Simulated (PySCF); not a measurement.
Dipole response of At (astatine, neutral)

[Xe] 4f14 5d10 6s2 6p5, 2P determinant. Calculation: PySCF 2.14, in aug-cc-pwCVQZ-PP with ECP60MDF (10s10p8d6f4g1h, 169 functions); a scalar-relativistic core potential. Coupled (time-dependent) response in atomic units; α is the mean over directions.

| method | mean α (bohr³) | α xx, yy, zz | C₆ (like pair) | S(−4) |
| --- | --- | --- | --- | --- |
| PW91 | 41.70 | 37.34, 43.89, 43.89 | 517.9 | 375.1 |

S(−4) is the Cauchy moment in α(ω) = α(0) + S(−4) ω² + …

Reference α: 42 ± 4 bohr³ (recommended; Schwerdtfeger and Nagle, table of static dipole polarizabilities (2023 update)). Published C₆: 351.0 (Gould and Bucko (2016)).

Spin-orbit coupling is absent.

α(iu) at PW91:

| u (hartree) | α(iu) (bohr³) |
| --- | --- |
| 0 | 41.70 |
| 0.0500 | 40.79 |
| 0.100 | 38.38 |
| 0.200 | 31.60 |
| 0.300 | 25.13 |
| 0.500 | 16.18 |
| 0.750 | 10.27 |
| 1.00 | 7.182 |
| 1.50 | 4.244 |
| 2.00 | 2.897 |
| 3.00 | 1.652 |
| 5.00 | 0.7567 |

A single London oscillator, α(iu) = α/(1 + u²/ω²), gives C₆ = (3/4) ω α². Matching the computed C₆ needs ω = 4 × 517.9 / (3 × 41.70²) = 0.397 hartree.

The components differ because the open shell of this determinant is not spherical; for a pure term their mean is the scalar polarisability.

Energies and moments cover only the electrons outside the core potential. Spin-orbit coupling, absent here, splits the open shell strongly.

The PySCF run behind this needed 57 s on 2 threads of Arm Neoverse V1. The host was shared, so the time is rough. Work shared with other runs, such as the integrals, isn't counted.
